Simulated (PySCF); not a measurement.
Isomers of C7H6F3P, mass 178.016 u with the commonest isotopes. Computed with PBE0/pcSseg-1 in PySCF (dipole) on a GFN2-xTB geometry, gas phase. One conformer each, none proved a minimum here; rigid rotors.

Task: Order these by rotational constant C, smallest first.
A. `[CH2:1]=[CH:2][c:3]1[cH:4][pH:5][cH:6][c:7]1[C:8]([F:9])([F:10])[F:11]` with C1–C2–C3–C4 -27°
B. `[CH2:1]=[CH:2][C:3]1=[C:4]([CH3:5])[P:6]1[C:7]([F:8])=[C:9]([F:10])[F:11]` with C1–C2–C3–C4 176°, C4–P6–C7–F8 -18°
C. `[CH2:1]=[CH:2][P:3]([C:4]#[C:5][CH3:6])[C:7]([F:8])=[C:9]([F:10])[F:11]` with C1–C2–P3–C4 26°, C2–P3–C7–F8 129°

Result: B (534.0 MHz), A (555.9 MHz), C (602.8 MHz).

Task: Order these by out-of-plane moment Σ m c² = (Ia + Ib − Ic)/2, smallest first.
A. `[CH2:1]=[CH:2][P:3]([C:4]#[C:5][CH3:6])[C:7]([F:8])=[C:9]([F:10])[F:11]` with C1–C2–P3–C4 26°, C2–P3–C7–F8 129°
B. `[CH2:1]=[CH:2][c:3]1[cH:4][pH:5][cH:6][c:7]1[C:8]([F:9])([F:10])[F:11]` with C1–C2–C3–C4 -27°
C. `[CH2:1]=[CH:2][C:3]1=[C:4]([CH3:5])[P:6]1[C:7]([F:8])=[C:9]([F:10])[F:11]` with C1–C2–C3–C4 176°, C4–P6–C7–F8 -18°
D. `Cc1cccc(C(F)(F)F)p1`

Result: D (45.37 u·Å²), B (48.00 u·Å²), C (132.43 u·Å²), A (180.43 u·Å²).

Task: Order these by rotational constant A, smallest first.
A. `Cc1cccc(C(F)(F)F)p1`
B. `[CH2:1]=[CH:2][P:3]([C:4]#[C:5][CH3:6])[C:7]([F:8])=[C:9]([F:10])[F:11]` with C1–C2–P3–C4 26°, C2–P3–C7–F8 129°
C. `[CH2:1]=[CH:2][C:3]1=[C:4]([CH3:5])[P:6]1[C:7]([F:8])=[C:9]([F:10])[F:11]` with C1–C2–C3–C4 176°, C4–P6–C7–F8 -18°
D. `[CH2:1]=[CH:2][c:3]1[cH:4][pH:5][cH:6][c:7]1[C:8]([F:9])([F:10])[F:11]` with C1–C2–C3–C4 -27°

Result: B (1096 MHz), D (1224 MHz), C (1365 MHz), A (1936 MHz).

```tsv
SMILES	point group	Ia (u·Å²)	Ib (u·Å²)	Ic (u·Å²)	κ	μa (D)	μb (D)	μc (D)
C=CP(C#CC)C(F)=C(F)F	C1	460.99	738.27	838.40	-0.67	2.57	0.52	1.29
C=CC1=C(C)P1C(F)=C(F)F	C1	370.37	840.84	946.35	-0.84	2.51	0.51	0.44
Cc1cccc(C(F)(F)F)p1	near Cs	261.02	767.04	937.33	-0.83	3.71	1.79	0.02
C=Cc1c[pH]cc1C(F)(F)F	C1	412.84	592.33	909.17	-0.11	2.32	0.18	0.63
```

Run times: 4 timed runs behind this (PBE0/pcSseg-1 NMR shielding; inputs of 17 atoms) needed 48 s to 2.6 min of wall time each, on one thread of Arm Neoverse V1 or Intel Xeon Platinum 8488C (where recorded). Some hosts were shared with other jobs.
